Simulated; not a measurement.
Isolated molecules relaxed with PBE0-D4/def2-TZVP; ΔE leaves out vibrations. CCSD(T)/CBS is the MP2 limit (def2-TZVPP, def2-QZVPP) plus CCSD(T) − MP2 in def2-TZVPP, frozen cores. DFT in def2-TZVPP. def2 core potentials past Kr. For Sn outer-core shells are correlated without core-valence functions, which leaves a few kJ/mol of doubt a bond. Each species was taken in one conformer, which may not be the lowest.

Reaction (redistribution): `C[CH](C)[Sn][CH](C)C` + `F[SiH](F)Cl` → `C[CH](C)[Sn][Cl]` + `CC(C)[SiH](F)F`

Task: Is it downhill or uphill in electronic energy at CCSD(T)/CBS, and by how much? (Estimate.)

Result: The calculation gave: Downhill: ΔE = -0.81 eV.

Task: What do these levels give: PBE-D4, BLYP-D4, CAM-B3LYP-D4, B2PLYP, PBE, r2SCAN, PBE0, BHLYP, CCSD/def2-SVP, MP2/def2-TZVPP, SCS-MP2/def2-TZVPP, MP2/CBS(def2)? (Estimate.)

Result: the program gave: PBE-D4 -0.89, BLYP-D4 -0.92, CAM-B3LYP-D4 -0.94, B2PLYP -0.90, PBE -0.92, r2SCAN -0.92, PBE0 -0.93, BHLYP -1.00, CCSD/def2-SVP -0.92, MP2/def2-TZVPP -0.73, SCS-MP2/def2-TZVPP -0.78, MP2/CBS(def2) -0.77 eV.

Largest T1 diagnostic among the species: 0.013.

The D4 term adds +0.05 eV with B3LYP and +0.03 eV with PBE0; it sums over pairs of atoms, weighted by their polarisabilities, and B3LYP, whose exchange is more repulsive, gets the larger term. In def2-TZVPP, CCSD(T) changes the Hartree–Fock value by +0.26 eV (the triples alone add +0.03 eV) and MP2 changes it by +0.30 eV. At CCSD(T), def2-SVP lies −0.09 eV from the extrapolated value and def2-TZVPP +0.04 eV.

B3LYP here is the variant with VWN-RPA as its local correlation; programs differ in this.

Wall-clock times of runs on species here (5 to 21 atoms): PBE0-D4/def2-TZVPP single point (4 runs), 2.7 to 12 s each on 2 to 8 threads, plus one NVIDIA H100 GPU for 2 of the runs; PBE0-D4/def2-TZVP vibrational analysis (3 runs), 52 s to 2.6 min each on 2 to 8 threads, plus one NVIDIA H100 GPU for one of the runs. They ran on AMD EPYC 7R13 or Arm Neoverse V1 (where recorded). Some hosts and some GPUs were shared, so the times are rough. The program was a development build.
